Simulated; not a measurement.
A set of 12 reactions (isomerisation), with CCSD(T)/CBS values in kJ/mol:

| reaction | ΔE |
| --- | --- |
| `CNB(F)[SiH3]` → `C[SiH2]B(N)F` | -72.6 |
| `CCCCCC(C)C` → `CCC(C)(CC)CC` | -0.6 |
| `CO[SiH2][AlH2]` → `[CH3][AlH][O][SiH3]` | -275.1 |
| `C[O][AlH][Br]` → `[OH][AlH][CH2]Br` | 118.7 |
| `CC(N)N[SiH3]` → `CN[SiH2]CN` | 10.6 |
| `CBC(F)Cl` → `CB(F)CCl` | -227.4 |
| `OBCO` → `BOCO` | 54.7 |
| `CC(F)([SiH3])Br` → `C[Si](C)(F)Br` | -445.2 |
| `C=NCN[SiH3]` → `CN(C)[Si]N` | -119.3 |
| `CB(C)S` → `CBCS` | 131.7 |
| `C[SiH](S)CO` → `OCC[SiH2]S` | 24.0 |
| `O[SiH2]/N=C/F` → `NC1(F)O[SiH2]1` | 197.5 |

Calculated with an electronic-structure code (gas phase, PBE0-D4/def2-TZVP geometries, no zero-point term in ΔE). CCSD(T)/CBS is the MP2 limit (def2-TZVPP, def2-QZVPP) plus CCSD(T) − MP2 in def2-TZVPP, frozen cores. DFT in def2-TZVPP. B3LYP here is the variant with VWN-RPA as its local correlation; programs differ in this. For Br outer-core shells are correlated without core-valence functions, which leaves a few kJ/mol of doubt a bond. Scalar relativity is left out up to krypton. One conformer a species, not always the lowest. Close contacts that the SMILES don't draw, and that count in the energies: Br···Al 2.72 Å in `[OH][AlH][CH2]Br`; Cl···B 2.39 Å in `CBC(F)Cl`; S···B 2.15 Å in `CBCS`.

Problem. Give the mean, mean absolute and largest difference (level minus CCSD(T)/CBS, kJ/mol) for: r2SCAN-D4, PBE0-D4, B3LYP-D4, ωB97X-V, PBE, r2SCAN, B3LYP, MP2/def2-TZVPP, SCS-MP2/def2-TZVPP, CCSD/def2-TZVPP, CCSD(T)/def2-TZVPP, MP2/def2-QZVPP, SCS-MP2/def2-QZVPP, HF/CBS(def2). (Best estimate.)

Solution. The calculation gave: 
```json
{"level": "r2SCAN-D4", "mean": "1.2", "mean absolute": "3.4", "largest": "-11.7"}
{"level": "PBE0-D4", "mean": "1.7", "mean absolute": "6.7", "largest": "19.9"}
{"level": "B3LYP-D4", "mean": "3.5", "mean absolute": "4.8", "largest": "12.6"}
{"level": "ωB97X-V", "mean": "2.9", "mean absolute": "6.0", "largest": "-12.6"}
{"level": "PBE", "mean": "4.3", "mean absolute": "11.4", "largest": "27.0"}
{"level": "r2SCAN", "mean": "1.5", "mean absolute": "3.7", "largest": "-11.7"}
{"level": "B3LYP", "mean": "5.1", "mean absolute": "6.4", "largest": "18.9"}
{"level": "MP2/def2-TZVPP", "mean": "-2.6", "mean absolute": "3.9", "largest": "-13.8"}
{"level": "SCS-MP2/def2-TZVPP", "mean": "1.0", "mean absolute": "4.5", "largest": "10.3"}
{"level": "CCSD/def2-TZVPP", "mean": "1.7", "mean absolute": "3.4", "largest": "5.8"}
{"level": "CCSD(T)/def2-TZVPP", "mean": "1.4", "mean absolute": "2.6", "largest": "8.5"}
{"level": "MP2/def2-QZVPP", "mean": "-3.5", "mean absolute": "4.7", "largest": "-16.4"}
{"level": "SCS-MP2/def2-QZVPP", "mean": "0.1", "mean absolute": "4.0", "largest": "-10.2"}
{"level": "HF/CBS(def2)", "mean": "8.7", "mean absolute": "17.0", "largest": "39.6"}
```

The largest T1 diagnostic in the set is 0.014, for `NC1(F)O[SiH2]1` (customary mark 0.02).

CCSD(T)/CBS is a level of theory with its own doubt, and the functionals carry their triple-zeta basis error, so these figures describe this set and don't rank the functionals.

Wall-clock times of runs on species here (8 to 26 atoms): PBE0-D4/def2-TZVPP single point (24 runs), 1.9 to 8 s each on 2 to 6 threads, plus one NVIDIA H100 GPU for 2 of the runs; B3LYP-D4/def2-TZVPP single point (24 runs), 2.6 to 11 s each on 2 to 6 threads, plus one NVIDIA H100 GPU for 2 of the runs; wB97X-V/def2-TZVPP single point (24 runs), 5.5 to 18 s each on 2 to 6 threads, plus one NVIDIA H100 GPU for 2 of the runs; MP2/def2-QZVPP single point (24 runs), 4.8 to 44 s each on 2 to 6 threads, plus one NVIDIA H100 GPU for 4 of the runs; CCSD(T)/def2-TZVPP single point (24 runs), 4.2 s to 20 min each on 2 to 6 threads, plus one NVIDIA H100 GPU for 4 of the runs; PBE0-D4/def2-TZVP vibrational analysis (11 runs), 75 s to 3.7 min each on 2 to 4 threads. They ran on various AMD EPYC, Arm Neoverse and Intel Xeon processors (where recorded). Some hosts and some GPUs were shared with other jobs. The program was a development build.
